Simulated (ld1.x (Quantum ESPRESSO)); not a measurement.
**Building the RRKJ potential for Rb (Z = 37) (PBE, non-relativistic).**

ld1.x (Quantum ESPRESSO) 7.5 was run on this input:

```
&input
   title='Rb', zed=37., rel=0, dft='PBE', iswitch=3,
   config='[Kr] 4d-2 5s0.75 5p0.25',
   nld=3, rlderiv=2.60, eminld=-4.0, emaxld=5.0, deld=0.02
 /
 &inputp
   pseudotype=2, tm=.false., rho0=0.01, lloc=-1, rcloc=1.75,
   nlcc=.false.,
   file_pseudopw='Rb.UPF', file_wfcaegen='ae.wfc', file_wfcncgen='nc.wfc', file_beta='beta', file_chi='chi'
 /
3
4S  1  0   2.00   0.00  1.80  1.80  0.0
4P  2  1   6.00   0.00  2.40  2.40  0.0
4D  3  2  -2.00   0.45  2.10  2.10  0.0
 &test
   configts(1)='4s2 4p6 5s0.75 5p0.25'
 /
```

Command:

```bash
ld1.x < Rb.in > Rb.out
```

Output (shortened: banner, matrices, multipoles, cross overlaps and the repeated all-electron block are left out):

```
Program LD1 v.7.5
     --------------------------- All-electron run ----------------------------

     Rb

     atomic number is 37.00
     dft =PBE   lsd =0 sic =0 latt =0  beta=0.20 tr2=1.0E-14
     Exchange-correlation= PBE
                           (   1   4   3   4   0   0   0)
     mesh =1219 r(mesh) = 100.89517 a.u. xmin = -7.00 dx = 0.01250
     1 Ry =  13.60569312 eV

     n l     nl                  e(Ry)          e(Ha)          e(eV)
     1 0     1S 1( 2.00)     -1083.6131      -541.8066    -14743.3078
     2 0     2S 1( 2.00)      -142.7947       -71.3974     -1942.8209
     2 1     2P 1( 6.00)      -129.6531       -64.8265     -1764.0200
     3 0     3S 1( 2.00)       -21.1237       -10.5618      -287.4024
     3 1     3P 1( 6.00)       -16.3820        -8.1910      -222.8881
     4 0     4S 1( 2.00)        -2.2913        -1.1457       -31.1753
     4 1     4P 1( 6.00)        -1.2046        -0.6023       -16.3900
     3 2     3D 1(10.00)        -7.8389        -3.9195      -106.6541
     5 0     5S 1( 0.75)        -0.1745        -0.0872        -2.3740
     5 1     5P 1( 0.25)        -0.0690        -0.0345        -0.9381

     final scf error:  8.7E-15 reached in  24 iterations

     Etot =   -5879.419019 Ry,   -2939.709509 Ha,  -79993.570914 eV

     Ekin =    5876.193598 Ry,    2938.096799 Ha,   79949.686831 eV
     Encl =  -14035.052612 Ry,   -7017.526306 Ha, -190956.618800 eV
     Eh   =    2477.813324 Ry,    1238.906662 Ha,   33712.367705 eV
     Exc  =    -198.373330 Ry,     -99.186665 Ha,   -2699.006650 eV

     normalization and overlap integrals

     s(1S/1S) =  1.000000  <r> =   0.0413  <r2> =    0.0023  r(max) =   0.0274
     s(2S/2S) =  1.000000  <r> =   0.1822  <r2> =    0.0391  r(max) =   0.1536
     s(2P/2P) =  1.000000  <r> =   0.1569  <r2> =    0.0301  r(max) =   0.1211
     s(3S/3S) =  1.000000  <r> =   0.5218  <r2> =    0.3125  r(max) =   0.4614
     s(3P/3P) =  1.000000  <r> =   0.5235  <r2> =    0.3201  r(max) =   0.4500
     s(4S/4S) =  1.000000  <r> =   1.4839  <r2> =    2.5110  r(max) =   1.2861
     s(4P/4P) =  1.000000  <r> =   1.7313  <r2> =    3.4797  r(max) =   1.4392
     s(3D/3D) =  1.000000  <r> =   0.5236  <r2> =    0.3355  r(max) =   0.3922
     s(5S/5S) =  1.000000  <r> =   5.3059  <r2> =   32.3695  r(max) =   4.4330
     s(5P/5P) =  1.000000  <r> =   7.5341  <r2> =   65.5555  r(max) =   6.2126

     ------------------------ End of All-electron run ------------------------

     --------------------- Generating NC pseudopotential ---------------------

      Generating local potential from pseudized AE potential:
      Matching radius rcloc =   1.7500

      Local pseudo, rcloc= 1.758 Estimated cut-off energy=     8.02 Ry

      Wfc   4S  rcut= 1.802  Estimated cut-off energy=       15.45 Ry
      Using 4 Bessel functions for this wfc, rho(0) = 0.010
      This function has    0 nodes for 0 < r <    1.802

      Wfc   4P  rcut= 2.373  Estimated cut-off energy=       32.15 Ry
      This function has    0 nodes for 0 < r <    2.373

      Wfc   4D  rcut= 2.094  Estimated cut-off energy=       52.63 Ry
      This function has    0 nodes for 0 < r <    2.094

     ------------------- End of pseudopotential generation -------------------

     Computing logarithmic derivative in   2.60609
     Message from routine compute phi:
     negative determinant

      ld=  -0.109007 f2ae -0.042725 faenor  0.550687
     Message from routine compute phi:
     negative determinant

      ld=  -0.046908 f2ae  0.025964 faenor  0.453483
     Computing logarithmic derivative in   2.60609
     Computing the partial wave expansion
     R is outside the sphere for l=    0 j= 0.00
     R is outside the sphere for l=    1 j= 0.00
     R is outside the sphere for l=    2 j= 0.00

     ---------------------- Testing the pseudopotential ----------------------

     Rb

     atomic number is 37.00   valence charge is  9.00
     dft =PBE   lsd =0 sic =0 latt =0  beta=0.20 tr2=1.0E-14
     mesh =1219 r(mesh) = 100.89517 xmin = -7.00 dx = 0.01250

     n l     nl             e AE (Ry)        e PS (Ry)    De AE-PS (Ry)
     1 0     4S   1( 2.00)       -2.29134       -2.29134        0.00000
     2 1     4P   1( 6.00)       -1.20464       -1.20464        0.00000
     2 0     5S   1( 0.75)       -0.17448       -0.17580        0.00132
     3 1     5P   1( 0.25)       -0.06895       -0.06923        0.00028

     eps = 1.1E-17  iter =  1

     Etot =   -5879.419019 Ry,   -2939.709509 Ha,  -79993.570914 eV
     Etotps =   -47.879742 Ry,     -23.939871 Ha,    -651.437079 eV

     Ekin =      14.119753 Ry,       7.059876 Ha,     192.109022 eV
     Encl =     -98.949425 Ry,     -49.474712 Ha,   -1346.275504 eV
     Ehrt =      38.055178 Ry,      19.027589 Ha,     517.767071 eV
     Ecxc =      -7.229209 Ry,      -3.614604 Ha,     -98.358398 eV
     Epseu=       6.123961 Ry,       3.061980 Ha,      83.320731 eV

     ---------------------- End of pseudopotential test ----------------------
```

Generation and configuration tests took about 0.89 s on one core of a shared server CPU.
